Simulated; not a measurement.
P, configuration [Ne] 3s2 3p3. Calculated with a radial shooting solver on a logarithmic mesh with Libxc functionals: non-relativistic Kohn-Sham, Tao-Mo meta-GGA, spin-polarised, spherical densities, point nucleus; open shells are filled with parallel spins first; meta-GGA in the generalised Kohn-Sham scheme.

Normalised radial functions P(r) = r R(r), r in bohr:

```
   r/bohr * 3p down (the largest magnitude, 0.66, reaches the edge; | marks zero)
 0.004296                             *
 0.005505                             *
 0.007112                             *
 0.009113                             *
  0.01168                             *
  0.01496                             *
  0.01918                             *
  0.02457                             |*
  0.03174                             |*
  0.04068                             |*
  0.05213                             | *
   0.0668                             |  *
   0.0856                             |   *
   0.1097                             |     *
   0.1417                             |       *
   0.1816                             |         *
   0.2327                             |          *
   0.2982                             |           *
   0.3821                             |         *
   0.4897                             |      *
   0.6325                             *
   0.8106                     *       |
    1.039             *               |
    1.331     *                       |
    1.706  *                          |
    2.203   *                         |
    2.823       *                     |
    3.618              *              |
    4.636                    *        |
    5.941                        *    |
    7.614                           * |
```

3p down (empty): eigenvalue -3.545 eV, 1 radial node at r = 0.642 bohr, <r> = 2.45 bohr, 90 % of the charge inside 3.93 bohr.

Cost: the calculation behind this took 0.11 s on one thread (processor not recorded).
